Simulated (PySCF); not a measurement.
C3H7NO, charge +1, doublet (typed; the unrestricted solution is spin-contaminated), at a GFN2-xTB geometry (a state made from the parent by changing its charge; the spin is typed, not shown lowest); MP2/def2-SVP (PySCF).

Here is a job for PySCF.
```python
from pyscf import gto, scf, mp

mol = gto.M(
    atom='''
C     1.68329532   -0.09113492    0.47107214
N     0.30909104   -0.14608122    0.16349990
C    -0.42617618   -1.34232541    0.28466214
C    -0.34916912    0.93542627   -0.43101806
O    -1.52597055    0.94316640   -0.61483085
H     2.04633719    0.93710356    0.48465930
H     1.87719781   -0.57056285    1.43783359
H     2.28710937   -0.66123588   -0.25266241
H    -1.47165484   -1.09054420    0.51899731
H    -0.49417325   -1.88764987   -0.67172278
H     0.02006589   -2.01902430    1.01297292
H     0.33154470    1.75735509   -0.70422756
''',
    basis='def2-svp',
    charge=1,
    spin=1,
    verbose=4,
)

mf = scf.UHF(mol)
mf.kernel()

pt = mp.MP2(mf, frozen=5)
pt.kernel()
print('E(MP2) = %.10f' % pt.e_tot)
```

Task: What does PySCF print? Leave out banner, timings and long lists.

Result: 
```
PySCF version 2.14.0

[INPUT] verbose = 4
[INPUT] num. atoms = 12
[INPUT] num. electrons = 39
[INPUT] charge = 1
[INPUT] spin (= nelec alpha-beta = 2S) = 1
[INPUT] symmetry False subgroup None
[INPUT] Mole.unit = angstrom
[INPUT] Symbol           X                Y                Z      unit          X                Y                Z       unit  Magmom
[INPUT]  1 C      1.683295320000  -0.091134920000   0.471072140000 AA    3.180967141562  -0.172220039184   0.890197329513 Bohr   0.0
[INPUT]  2 N      0.309091040000  -0.146081220000   0.163499900000 AA    0.584097413157  -0.276053497742   0.308970032394 Bohr   0.0
[INPUT]  3 C     -0.426176180000  -1.342325410000   0.284662140000 AA   -0.805356261013  -2.536627394945   0.537933482633 Bohr   0.0
[INPUT]  4 C     -0.349169120000   0.935426270000  -0.431018060000 AA   -0.659834007955   1.767699460023  -0.814506088141 Bohr   0.0
[INPUT]  5 O     -1.525970550000   0.943166400000  -0.614830850000 AA   -2.883666413652   1.782326185892  -1.161861919434 Bohr   0.0
[INPUT]  6 H      2.046337190000   0.937103560000   0.484659300000 AA    3.867016847612   1.770869078755   0.915873340723 Bohr   0.0
[INPUT]  7 H      1.877197810000  -0.570562850000   1.437833590000 AA    3.547389742533  -1.078207523351   2.717111697800 Bohr   0.0
[INPUT]  8 H      2.287109370000  -0.661235880000  -0.252662410000 AA    4.322010326227  -1.249554716936  -0.477462756873 Bohr   0.0
[INPUT]  9 H     -1.471654840000  -1.090544200000   0.518997310000 AA   -2.781024597491  -2.060829864733   0.980762775286 Bohr   0.0
[INPUT] 10 H     -0.494173250000  -1.887649870000  -0.671722780000 AA   -0.933852100586  -3.567141273371  -1.269372085831 Bohr   0.0
[INPUT] 11 H      0.020065890000  -2.019024300000   1.012972920000 AA    0.037919036546  -3.815402965842   1.914241390401 Bohr   0.0
[INPUT] 12 H      0.331544700000   1.757355090000  -0.704227560000 AA    0.626528681051   3.320919823710  -1.330797217771 Bohr   0.0

nuclear repulsion = 183.659466301356
number of shells = 51
number of NR pGTOs = 169
number of NR cGTOs = 105
basis = def2-svp
ecp = {}

******** <class 'pyscf.scf.uhf.UHF'> ********
method = UHF
initial guess = minao
damping factor = 0
level_shift factor = 0
DIIS = <class 'pyscf.scf.diis.CDIIS'>
diis_start_cycle = 1
diis_space = 8
diis_damp = 0
SCF conv_tol = 1e-09
SCF conv_tol_grad = None
SCF max_cycles = 50
direct_scf = True
direct_scf_tol = 1e-13
number electrons alpha = 20  beta = 19
Set gradient conv threshold to 3.16228e-05
init E= -247.770476418327

cycle= 1 E= -246.221657267059  delta_E= 1.55  |g|= 0.702  |ddm|= 2.31
cycle= 2 E= -246.338871816645  delta_E= -0.117  |g|= 0.623  |ddm|= 1.05
cycle= 3 E= -246.494292868941  delta_E= -0.155  |g|= 0.0877  |ddm|= 0.477
cycle= 4 E= -246.503832161993  delta_E= -0.00954  |g|= 0.0471  |ddm|= 0.13
cycle= 5 E= -246.507549520198  delta_E= -0.00372  |g|= 0.0282  |ddm|= 0.0758
cycle= 6 E= -246.510115662435  delta_E= -0.00257  |g|= 0.0207  |ddm|= 0.0705
cycle= 7 E= -246.511340505347  delta_E= -0.00122  |g|= 0.0174  |ddm|= 0.0412
cycle= 8 E= -246.513128736041  delta_E= -0.00179  |g|= 0.0132  |ddm|= 0.068
cycle= 9 E= -246.514686937554  delta_E= -0.00156  |g|= 0.00401  |ddm|= 0.128
cycle= 10 E= -246.514651282005  delta_E= 3.57e-05  |g|= 0.00334  |ddm|= 0.0238
cycle= 11 E= -246.514707293682  delta_E= -5.6e-05  |g|= 0.000827  |ddm|= 0.0199
cycle= 12 E= -246.514708890588  delta_E= -1.6e-06  |g|= 0.000461  |ddm|= 0.0022
cycle= 13 E= -246.51470932077  delta_E= -4.3e-07  |g|= 0.000211  |ddm|= 0.00255
cycle= 14 E= -246.514709438706  delta_E= -1.18e-07  |g|= 0.000133  |ddm|= 0.00136
cycle= 15 E= -246.514709504346  delta_E= -6.56e-08  |g|= 0.000109  |ddm|= 0.000986
cycle= 16 E= -246.514709572402  delta_E= -6.81e-08  |g|= 6.98e-05  |ddm|= 0.00065
cycle= 17 E= -246.514709618941  delta_E= -4.65e-08  |g|= 4.13e-05  |ddm|= 0.0006
cycle= 18 E= -246.51470963466  delta_E= -1.57e-08  |g|= 2.16e-05  |ddm|= 0.000405
cycle= 19 E= -246.514709637707  delta_E= -3.05e-09  |g|= 7.99e-06  |ddm|= 0.000198
cycle= 20 E= -246.514709637953  delta_E= -2.45e-10  |g|= 3.32e-06  |ddm|= 4.81e-05
Extra cycle  E= -246.514709637969  delta_E= -1.57e-11  |g|= 2.1e-06  |ddm|= 4.38e-06
converged SCF energy = -246.514709637969  <S^2> = 0.95402477  2S+1 = 2.1945612

******** <class 'pyscf.mp.ump2.UMP2'> ********
nocc = (np.int64(15), np.int64(14)), nmo = (100, 100)
frozen orbitals 5
E(UMP2) = -247.222192908425  E_corr = -0.70748327045695
E(SCS-UMP2) = -247.213166691968  E_corr = -0.698457053999392
E_corr(same-spin) = -0.173680235248785
E_corr(oppo-spin) = -0.533803035208164
E(MP2) = -247.2221929084
```
